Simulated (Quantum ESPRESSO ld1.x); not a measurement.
The numbers below are computed, except where a source is named.
Fm66+, 34 electrons, occupied as [Ar] 3d10 4s2 4p4. Level of theory: Dirac Kohn-Sham, PBEsol, spin-unpolarised, spherical densities, point nucleus; open shells are shared between the two j in proportion to 2j + 1 (ld1.x of Quantum ESPRESSO 7.5).

Normalised radial functions P(r) = r R(r) (large component), r in bohr:

r            4p3/2
0.0008046   0.0068
0.001023    0.0104
0.00129     0.0159
0.00164     0.0244
0.002085    0.0372
0.002629    0.0557
0.003342    0.0840
0.004215    0.1236
0.005358    0.1819
0.006757    0.2603
0.00859     0.3689
0.01092     0.5082
0.01377     0.6683
0.01751     0.8438
0.02208     0.9884
0.02807     1.0503
0.03568     0.9385
0.045       0.5896
0.0572     -0.0356
0.07214    -0.7739
0.09171    -1.3600
0.1166     -1.3391
0.147      -0.5095
0.1869      0.9031
0.2357      2.0297
0.2996      2.2092
0.3779      1.4963
0.4804      0.6150
0.6107      0.1432
0.7701      0.0182

4p3/2: eigenvalue -4721.9 eV, 2 radial nodes at r = 0.0565, 0.161 bohr, <r> = 0.275 bohr, 90 % of the charge inside 0.393 bohr.

Timing: the run behind this needed 0.63 s on one thread (processor not recorded).
